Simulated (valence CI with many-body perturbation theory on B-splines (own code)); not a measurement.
**Db XXXII: calculated level list**

Calculated by valence CI with perturbative core correlation (CI+MBPT): six valence electrons over a frozen Dirac-Fock core [Xe] 4f14, a basis of 7 s, 7 p, 8 d, 6 f, 4 g, 1 h functions for each j, with the one-electron correlation potential Σ1 (screened to all orders), the two-electron term Σ2, the three-electron term Σ3, Breit, model QED; selected single and double excitations, second order for the rest, scaled by the run's own slope (own B-spline code, finite nucleus).

The last digits are not significant, and no measured levels were compared; by estimate large intervals hold to a few tenths of a per cent, small ones and those within an open d or f shell to about a per cent. Not all symmetries were solved, so the list stops early. Among the levels kept, up to 480 cm⁻¹ of a level comes from second order outside the variational space, and about a tenth of that is noise between levels of different J, which matters for small intervals. Only levels of the ground parity were solved; by the run's estimate the other parity begins above the list, which can be wrong where configurations are misplaced.

Levels 1 to 7 of 7, with energies above the lowest level, (5d3/2^4 5d5/2^2) J=4. "Leading %" is the weight of the configuration and term that name the level; weights of strongly mixed levels are sums over their largest components and can fall short. In the jj column 3d3/2^4 stands for four electrons in 3d with j = 3/2. Lifetimes count E1, E2, E3, M1 and M2 decay at the calculated energies, and are blank where another channel may lead or the interval is too uncertain; long ones can be off by a factor of two.

```
No.  Configuration  Term  J  E (cm⁻¹)  Leading %  Lifetime              Leading jj
  1            5d6    3F  4       0.0         41            5d3/2^4 5d5/2^2 (98 %)
  2            5d6    3P  2     16440         37     281 s  5d3/2^4 5d5/2^2 (98 %)
  3            5d6    3P  0     58427         57    680 ms  5d3/2^4 5d5/2^2 (95 %)
  4            5d6    5D  3    186430         58   6.05 μs  5d3/2^3 5d5/2^3 (98 %)
  5            5d6    5D  4    189810         46   6.70 μs  5d3/2^3 5d5/2^3 (98 %)
  6            5d6    5D  1    197140         44   5.28 μs  5d3/2^3 5d5/2^3 (98 %)
  7            5d6    3G  5    209410         61   29.4 μs  5d3/2^3 5d5/2^3 (99 %)
```

The ionisation energy to 5d5 2D_5/2 of the next ion comes out as 986.74 eV (NIST: 985 ± 4 eV (theoretical)). All 7 levels together are meant to be complete up to 211520 cm⁻¹.

Cost: the calculation behind this took 38 min of wall time on one thread of Intel Xeon at 2.3 GHz. The host was shared, so the time is rough.
